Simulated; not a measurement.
Results at the PBE0-D4/def2-TZVP geometry: LUMO energy (PBE/def2-TZVPP) -0.71 eV; LUMO energy (PBE0/def2-TZVPP) 0.14 eV; HOMO–LUMO gap (PBE/def2-TZVPP) 6.44 eV.

Each molecule was computed in one conformer, which needn't be the lowest.

**Question.** Which molecule gave them?
A. `C[Si](F)(Cl)C#N`
B. `CCO[Si](C)(F)F`
C. `O[Si](O)(F)[SiH3]`
D. `CC[SiH2]Br`

**Answer.** C. The others give `CCO[Si](C)(F)F`: 0.25, 1.09, 7.41; `CC[SiH2]Br`: -0.83, 0.05, 6.05; `C[Si](F)(Cl)C#N`: -2.00, -1.02, 6.34.

Wall-clock times of runs on species here: PBE0-D4/def2-TZVP vibrational analysis (3 runs), 1.8 to 1.9 min each. They ran on 2 to 4 threads of AMD EPYC 7R13 or Intel Xeon Platinum 8581C (where recorded), plus one NVIDIA H100 GPU for one of the runs. Some shared hosts and GPUs; development build.
